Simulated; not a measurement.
Consider the formal exchange of groups at a Ga–H bond: `CC[O][GaH2]` + `BC(=O)CO` → `[BH2][GaH][O]CC` + `O=CCO`.

Gas-phase electronic energies from the program, PBE0-D4/def2-TZVP geometries. CCSD(T)/CBS is the MP2 limit (def2-TZVPP, def2-QZVPP) plus CCSD(T) − MP2 in def2-TZVPP, frozen cores. DFT in def2-TZVPP. For Ga outer-core shells are correlated without core-valence functions, which leaves a few kJ/mol of doubt a bond. Scalar relativity is left out up to krypton. One conformer a species, not always the lowest. Close contacts that the SMILES don't draw, and that count in the energies: O···B 1.73 Å in `BC(=O)CO`.

```csv
level,ΔE (kJ/mol)
B2PLYP,11.1
CCSD/def2-TZVPP,8.4
MP2/def2-QZVPP,14.8
SCS-MP2/def2-QZVPP,10.8
```

Problem. What does CCSD(T)/CBS give? (Best estimate.)

Solution. Computed: +9.4 kJ/mol. The listed levels differ from it by 1.7, -1.0, 5.4, 1.4 kJ/mol.

Largest T1 diagnostic among the species: 0.014.

In def2-TZVPP, CCSD(T) changes the Hartree–Fock value by +26.0 kJ/mol (the triples alone add +4.9 kJ/mol) and MP2 changes it by +29.7 kJ/mol. The D4 term adds +4.5 kJ/mol with B3LYP and +2.1 kJ/mol with PBE0; it sums over pairs of atoms, weighted by their polarisabilities, and B3LYP, whose exchange is more repulsive, gets the larger term.

B3LYP here is the variant with VWN-RPA as its local correlation; programs differ in this.

CCSD(T)/CBS has its own doubt, a few kJ/mol and more with outer-core shells, so smaller differences from it don't rank the levels.

Wall times of runs on species here (8 to 13 atoms): PBE0-D4/def2-TZVPP single point (4 runs), 1.9 to 5.5 s each on 2 to 4 threads, plus one NVIDIA H100 GPU for one of the runs; PBE0-D4/def2-TZVP vibrational analysis (3 runs), 70 s to 3.2 min each on 2 to 4 threads. They ran on various AMD EPYC and Arm Neoverse processors (where recorded). Some hosts and some GPUs were shared with other jobs. The program was a development build.
